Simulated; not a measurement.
Results at the PBE0-D4/def2-TZVP geometry: HOMO–LUMO gap (PBE0/def2-TZVPP) 5.80 eV; HOMO–LUMO gap (B3LYP/def2-TZVPP) 5.32 eV; size of the dipole moment (ωB97M-V/def2-TZVPP) 0.01 D.

Each molecule was computed in one conformer, which needn't be the lowest.

Task: Which molecule gave them?
A. `C[NH][Ti]([NH]C)([NH]C)[NH]C`
B. `[OH][Ti]([SH])([SH])[SH]`
C. `[OH][Ti]([F])([Cl])[SeH]`
D. `[OH][Ti]([OH])([OH])[Br]`

Result: A. The others give `[OH][Ti]([SH])([SH])[SH]`: 4.85, 4.39, 2.35; `[OH][Ti]([F])([Cl])[SeH]`: 4.73, 4.26, 2.26; `[OH][Ti]([OH])([OH])[Br]`: 6.12, 5.57, 2.87.

B3LYP here is the variant with VWN-RPA as its local correlation; programs differ in this.

Wall time of a run on species here: PBE0-D4/def2-TZVP vibrational analysis, 1.7 min. It ran on 8 threads of Arm Neoverse V1. Shared host; development build.
